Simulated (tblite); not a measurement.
Compound: C7H14OSi.
Geometry (GFN2-xTB, Å), atoms numbered from 1 in this order:
```xyz
23
C7H14OSi angstrom
C      3.2899   -0.7430    0.1136
C      1.8837   -0.3294    0.5159
O      1.6322    0.9621    0.0074
C      0.3246    1.4245    0.2744
C     -0.7344    0.6719   -0.5057
C     -0.6104    0.7715   -1.9962
C     -1.6724   -0.0359    0.0932
C     -2.1020   -0.3624    1.4997
Si    -3.1738   -1.1183    0.1237
H      3.5172   -1.7273    0.5138
H      3.3727   -0.7698   -0.9695
H      4.0096   -0.0244    0.4961
H      1.1452   -1.0434    0.1200
H      1.7860   -0.3192    1.6142
H      0.3304    2.4766   -0.0281
H      0.1109    1.3600    1.3517
H     -1.2798    0.0686   -2.4858
H     -0.8556    1.7817   -2.3246
H      0.4173    0.5682   -2.2935
H     -1.4207   -0.9813    2.0719
H     -2.4626    0.4693    2.0933
H     -4.4783   -0.5327   -0.1318
H     -3.0347   -2.5401   -0.1437
```

Computed with GFN2-xTB (tblite): harmonic, unscaled wavenumbers at the GFN2-xTB geometry, gas phase. The method is semi-empirical: single wavenumbers can be off by several per cent or more. Modes of hydrogen on silicon can be 10 to 20 % off. One conformer, not necessarily the lowest.

Harmonic wavenumbers (cm⁻¹): 29.3, 55.8, 81.9, 118.8, 140.0, 147.1, 195.0, 205.1, 231.2, 265.7, 332.5, 398.4, 436.6, 455.4, 463.7, 542.8, 550.8, 645.2, 700.5, 728.7, 772.0, 839.8, 879.1, 889.7, 951.5, 970.2, 986.5, 1031.8, 1038.5, 1054.5, 1104.0, 1113.2, 1151.7, 1156.0, 1201.4, 1246.3, 1254.6, 1316.8, 1348.9, 1392.1, 1401.1, 1424.1, 1448.4, 1470.8, 1476.9, 1481.4, 1496.3, 1502.7, 1779.3, 2340.5, 2348.2, 2830.4, 2869.0, 2873.3, 2941.0, 2994.5, 3020.4, 3024.1, 3026.3, 3040.0, 3044.2, 3046.7, 3051.0.

A = 2304, B = 675.0, C = 618.3 MHz; mass 142.081 u (most abundant isotopes); point group C1, symmetry number 1.

Q: What is the zero-point energy?

A: ½Σν̃ = 41177 cm⁻¹ = 492.58 kJ/mol.

Q: Give the ideal-gas entropy at 400 K and 1 bar in the rigid-rotor, harmonic-oscillator model (classical rotation).

A: Translation 176.78, rotation 129.99, vibration 217.58: S = 524.3 J/(mol K).

Q: And Cp and H(400 K) − H(0)?

A: Cp = 241.87 J/(mol K), of which vibrations give 208.61 (their classical limit is 63 R = 523.8); H(400 K) − H(0) = 57.00 kJ/mol without the zero-point energy, 43.69 from vibrations.

Q: What must be added to the electronic energy to get the Gibbs energy at 400 K and 1 bar?

A: ZPE + [H(400 K) − H(0)] − T·S = 492.58 + 57.00 − 209.74 = 339.84 kJ/mol.

Q: Blend soft modes into free rotors: weight 1/[1 + (100 cm⁻¹/ν̃)⁴] for the oscillator and the rest for a rotor with moment μB/(μ + B), μ = h/(8π²ν), B = 10⁻⁴⁴ kg m². What vibrational entropy results?

A: 198.27 J/(mol K) in place of 217.58, which changes −T·S at 400 K by +7.72 kJ/mol.

Q: How do the functions run with temperature in this model?

A: 
```csv
T (K),S (J/(mol K)),Cp (J/(mol K)),H − H(0) (kJ/mol),G − H(0) (kJ/mol),ln q(vib)
50,258.8,63.8,2.32,-10.62,0.96
100,313.0,94.8,6.32,-24.98,2.69
298.15,460.7,192.7,34.83,-102.54,9.64
373.15,508.0,229.4,50.67,-138.88,12.15
500,583.0,284.2,83.36,-208.14,16.28
750,714.2,363.0,164.95,-370.73,24.04
1000,826.3,415.5,262.67,-563.66,31.23
```

q(vib) and H(0) count from the zero-point level.

Q: Which modes carry the vibrational entropy at 400 K?

A: 29.3 cm⁻¹: 27.03; 55.8 cm⁻¹: 21.68; 81.9 cm⁻¹: 18.51; 118.8 cm⁻¹: 15.45; 140.0 cm⁻¹: 14.11; 147.1 cm⁻¹: 13.70 J/(mol K); the other 57 give 107.11 together.

Hindered rotation and anharmonicity are outside this model. Other conformers, if any are populated, would add a mixing term that is left out. The structure is chiral; the term R ln 2 for an equal mix with its mirror image is left out.

Timing: the GFN2-xTB harmonic vibrations run behind this (23 atoms in its input) took 1.8 s (wall time) on one thread of Arm Neoverse N1. The host was shared with other jobs, which can slow a run.
